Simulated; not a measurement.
**Which isomer of C2HFSi gives these data?**

These gas-phase data were calculated for one isomer of C2HFSi at PBE0-D3(BJ)/def2-SVP (harmonic, unscaled wavenumbers; equilibrium rotational constants with average atomic masses):

| Item | Value |
| --- | --- |
| rotational constants | 54.54, 2.598, 2.479 GHz |
| all wavenumbers above 1500 cm⁻¹ | 3156, 1810 |

Candidates:

(1) `FC=C=[Si]`, a singlet
(2) `C#C[Si]F`, a singlet
(3) `[C]=C=[SiH]F`, a singlet

Problem. Assign the data to one candidate and say why.

Solution. Candidate (1). No mode falls between 3300 and 3560 cm⁻¹, where the ≡C–H stretch of (2) would stand. No mode falls between 2000 and 2380 cm⁻¹, where the Si–H stretch of (3) would stand.

The same quantities for all candidates:

```tsv
	rotational constants (GHz)	wavenumbers above 1500 cm⁻¹	E above the lowest, PBE0-D3(BJ)/def2-SVP (kcal/mol)
(1)	54.54, 2.598, 2.479	3156, 1810	36.1
(2)	20.98, 3.579, 3.057	3464, 2120	0.0
(3)	32.79, 3.414, 3.092	2349, 2011	42.9
```

Each candidate is one conformer. Programs: an electronic-structure code.

Run times: 6 timed runs behind this (inputs of 5 atoms) needed 14 to 41 s of wall time each (median 30 s), on one thread of AMD EPYC 7R43 (Zen 3). The hosts were shared, so the times are rough. The program was a development build.
